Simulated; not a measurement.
A nudged elastic band was laid between two geometries of CH4AlNO (8 atoms, charge 0, multiplicity 1).

These are results of RKS PBE-D4/STO-3G, not measurements.

```yaml
movable_images: 7
climbing_image: yes
spring: 5.0 eV/Å²
optimiser: quadratic models (default)
start_path: through a guess of the saddle point
force_threshold: 0.03 eV/Å
iteration_limit: 60
end_points: relaxed
```

Initial state:

```xyz
8
Properties=species:S:1:pos:R:3
N 0.396 1.379 -0.830
C 0.316 0.360 0.045
O 1.226 0.492 1.130
Al -0.786 -1.229 0.108
H -0.337 1.163 -1.598
H 1.687 1.396 0.874
H -1.770 -1.398 -1.026
H -0.641 -2.219 1.240
```

Final state:

```xyz
8
Properties=species:S:1:pos:R:3
N 0.802 0.998 -0.650
C 0.408 0.226 0.560
O 0.960 0.507 1.670
Al -0.788 -1.267 0.127
H -0.011 1.175 -1.307
H 1.241 1.934 -0.408
H -1.901 -1.033 -0.876
H -0.619 -2.597 0.828
```

What changes between the two ends?

Bonds broken: O3–H6. Bonds formed: N1–H6.

What energy profile does the band end with?

The run converged. The highest image is number 4 of 0 to 8, 0.94 eV above the first end and 1.14 eV above the last; the last end lies 0.20 eV below the first. A vibrational analysis at the climbing image gives one clearly imaginary mode, 1322i cm⁻¹: a first-order saddle point. The orbitals stay closed-shell, which can raise the energy where a bond breaks towards radicals; this wasn't checked here. Limits of this set-up: minimal basis.

| image | path coordinate (Å) | energy (eV) | O3–H6 (Å) | N1–H6 (Å) |
| --- | --- | --- | --- | --- |
| 0 | 0.00 | 0.00 | 1.05 | 2.14 |
| 1 | 0.34 | 0.00 | 1.05 | 2.13 |
| 2 | 0.69 | 0.11 | 1.06 | 1.85 |
| 3 | 1.03 | 0.53 | 1.14 | 1.53 |
| 4 | 1.37 | 0.94 | 1.41 | 1.24 |
| 5 | 1.70 | 0.53 | 1.78 | 1.10 |
| 6 | 2.02 | -0.01 | 2.18 | 1.06 |
| 7 | 2.35 | -0.17 | 2.46 | 1.06 |
| 8 | 2.67 | -0.20 | 2.54 | 1.06 |

What is the geometry of the highest image?


```xyz
8
Properties=species:S:1:pos:R:3
N 0.643 1.178 -0.703
C 0.326 0.228 0.268
O 1.108 0.648 1.281
Al -0.829 -1.316 0.166
H 0.049 1.379 -1.571
H 1.323 1.590 0.256
H -1.964 -1.274 -0.829
H -0.564 -2.490 1.077
```

What are the harmonic wavenumbers there?

1322i, 42, 195, 284, 361, 501, 609, 695, 910, 987, 1193, 1303, 1455, 1560, 2349, 2426, 2480, 3376 cm⁻¹.

Run time: 99 s on 1 thread of Intel(R) Xeon(R) 6975P-C (Granite Rapids), on a shared host, peak memory 0.095 GiB.
